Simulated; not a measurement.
`[CH3][Al]([SiH3])[Cl]` + CH₃SH → `C[S][Al]([CH3])[Cl]` + SiH₄  (cleavage of the Al–Si bond)

Computed with an electronic-structure code on PBE0-D4/def2-TZVP structures; ΔE is electronic, products minus reactants. CCSD(T)/CBS adds triple-zeta CCSD(T) − MP2 to the extrapolated MP2 energy (def2 sets, frozen cores). This one scheme is used for every species. DFT in def2-TZVPP. B3LYP here is the variant with VWN-RPA as its local correlation; programs differ in this. Each species was taken in one conformer, which may not be the lowest.

```json
{"level": "CAM-B3LYP-D4", "ΔE (eV)": "-1.13"}
{"level": "B3LYP", "ΔE (eV)": "-1.07"}
{"level": "CCSD/def2-TZVPP", "ΔE (eV)": "-1.10"}
{"level": "CCSD/CBS(def2)", "ΔE (eV)": "-1.12"}
```

(1) What does CCSD(T)/CBS give? (Best estimate.)

Largest T1 diagnostic among the species: 0.011.

Results:

(1) Computed: -1.14 eV. The listed levels differ from it by 0.01, 0.07, 0.04, 0.02 eV.

From PBE to PBE0 (25 % exact exchange), in def2-TZVPP and without D4, ΔE moves by −0.04 eV. The D4 term adds −0.06 eV with B3LYP and −0.03 eV with PBE0; it sums over pairs of atoms, weighted by their polarisabilities, and B3LYP, whose exchange is more repulsive, gets the larger term. Leaving LDA and LC-ωPBE aside and taking each functional with its dispersion term where it has one, the values, not all of them listed here, spread over 0.16 eV, from BHLYP-D4 to PBE-D4. LDA lies −0.05 eV from PBE without D4.

CCSD(T)/CBS has its own doubt, a few kJ/mol and more with outer-core shells, so smaller differences from it don't rank the levels.

Wall-clock times of runs on species here (5 to 11 atoms): LC-wPBE/def2-TZVPP single point, 0.4 s on 4 threads; BHLYP-D4/def2-TZVPP single point (4 runs), 0.4 to 2.6 s each on 2 to 4 threads; B3LYP-D4/def2-TZVPP single point (4 runs), 0.5 to 3.7 s each on 2 to 4 threads; PBE0-D4/def2-TZVP vibrational analysis (4 runs), 7.5 s to 1.8 min each on 2 to 4 threads. The processor was Intel Xeon 6975P-C (where recorded). Some hosts were shared with other jobs. The program was a development build.
